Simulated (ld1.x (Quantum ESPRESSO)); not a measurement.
Pseudopotential generation for Yb (Z = 70): PAW, LDA (PZ), fully relativistic.

| Property | Result |
| --- | --- |
| Element | ytterbium (Yb) |
| Generator | ld1.x (Quantum ESPRESSO) 7.5 |
| Type | PAW |
| Functional | LDA (PZ) |
| Relativity | fully relativistic |
| Frozen core | [Kr] 4d10 |
| Valence charge | 24 |
| Reference configuration | 4f14 5s2 5p6 5d0 6s2 6p0 |
| Partial waves | 5s (bound): rcut 2.28, rcutus 2.50 bohr; 6s (bound): rcut 2.28, rcutus 2.50 bohr; 5p (bound): rcut 2.70, rcutus 3.12 bohr; 6p (bound, empty): rcut 2.70, rcutus 3.12 bohr; 5d (bound, empty): rcut 3.46, rcutus 4.64 bohr; 5d channel at 5.15 Ry: rcut 3.46, rcutus 4.64 bohr; 4f (bound): rcut 1.10, rcutus 1.38 bohr; 4f channel at 0.15 Ry: rcut 1.10, rcutus 1.38 bohr |
| Local potential | all-electron potential smoothed inside 3.26 bohr (lloc = -2) |
| Core correction | Bessel-smoothed model core inside 0.85 bohr |
| Augmentation charge | BESSEL, radius 1.10 bohr |

Open shells are filled in proportion to 2j + 1 (rel_dist='average').

All-electron outer shells of the reference configuration (LDA (PZ), scalar-relativistic, ld1.x):

```tsv
shell	level (eV)	outermost node (bohr)	outermost maximum (bohr)
4p	-337.60	0.26	0.48
4d	-177.78	0.24	0.49
5s	-55.09	0.58	1.07
5p	-27.58	0.62	1.24
6s	-4.08	1.46	3.20
4f	-3.24	–	0.49
6p	-1.16	1.81	4.66
5d	-0.83	0.70	2.12
```

Calculated quality:

| Quantity | Value |
| --- | --- |
| Configuration tests | test run stopped at test 1 of 7 (negative rho) |

The ghost test of this file was not conclusive.

Generation and tests took about 3.5 s on one core of a shared server CPU.
